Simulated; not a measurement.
Computed with an electronic-structure code on PBE0-D4/def2-TZVP structures; ΔE is electronic, products minus reactants. CBS: MP2 limit from def2 TZ/QZ plus the TZ coupled-cluster correction, frozen cores. Functionals use def2-TZVPP. def2 core potentials past Kr. For Te outer-core shells are correlated without core-valence functions, which leaves a few kJ/mol of doubt a bond. One conformer a species, not always the lowest.

Consider the substitution at a C–B bond: `CB(C)C=O` + H₂Te → `O=C[TeH]` + `CBC`.

`CB(C)C=O`:

Cartesian coordinates in Å:
```
C 0.107 0.862 1.255
B 0.006 -0.081 0.018
C -0.700 0.300 -1.318
C 0.712 -1.496 0.096
O 1.884 -1.614 -0.195
H -0.611 0.496 2.005
H -0.150 1.903 1.047
H 1.086 0.813 1.740
H -1.395 1.138 -1.233
H -1.187 -0.535 -1.828
H 0.111 0.623 -1.989
H 0.137 -2.409 0.402
```

H₂Te:

```xyz
3

Te   -0.247    0.046   -0.736
H     1.026    0.684    0.110
H    -0.779   -0.731    0.626
```

`O=C[TeH]`:

```xyz
5

O     1.701    0.504   -0.565
C     0.546    0.363   -0.324
Te   -0.225   -1.225    0.895
H    -0.246    1.036   -0.703
H    -1.777   -0.677    0.697
```

`CBC`:

```xyz
10

C     0.300    0.897    1.007
B     0.099    0.352   -0.438
C    -0.359   -1.103   -0.751
H    -0.592    1.509    1.218
H     1.144    1.584    1.104
H     0.350    0.133    1.787
H     0.310    1.095   -1.362
H    -1.021   -1.180   -1.618
H    -0.789   -1.645    0.094
H     0.557   -1.642   -1.042
```

Task: Is it downhill or uphill in electronic energy at CCSD(T)/CBS, and by how much? (Estimate.)

Result: the program gave: Uphill: ΔE = +3.9 kJ/mol.

Task: What do these levels give: r2SCAN-D4, B97M-V, r2SCANh-D4, BHLYP-D4, revPBE, CCSD/def2-TZVPP? (Best estimate.)

Result: the program gave: r2SCAN-D4 -7.1, B97M-V 1.8, r2SCANh-D4 -3.3, BHLYP-D4 9.2, revPBE -12.6, CCSD/def2-TZVPP 12.4 kJ/mol.

Largest T1 diagnostic among the species: 0.016.

From BLYP to BHLYP (50 % exact exchange), in def2-TZVPP and without D4, ΔE moves by +21.6 kJ/mol. Leaving LDA and LC-ωPBE aside and taking each functional with its dispersion term where it has one, the values, not all of them listed here, spread over 21.2 kJ/mol, from BLYP-D4 to ωB97X-V. LDA lies +6.5 kJ/mol from PBE without D4. At CCSD(T), def2-SVP lies +16.7 kJ/mol from the extrapolated value and def2-TZVPP +3.4 kJ/mol.

Wall times of runs on species here (3 to 12 atoms): BLYP-D4/def2-TZVPP single point (4 runs), 0.25 to 6 s each; PBE0-D4/def2-TZVPP single point (4 runs), 0.25 to 8 s each; r2SCAN-D4/def2-TZVPP single point (4 runs), 0.6 to 9.5 s each; LC-wPBE/def2-TZVPP single point (2 runs), 1.4 to 11 s each; PBE0-D4/def2-TZVP relaxation (4 runs), 1.4 s to 3.5 min each; PBE0-D4/def2-TZVP vibrational analysis (4 runs), 1.5 s to 4.7 min each. They ran on 2 to 4 threads of Arm Neoverse V2 or Intel Xeon at 2.5 GHz (where recorded). Some hosts were shared with other jobs. The program was a development build.
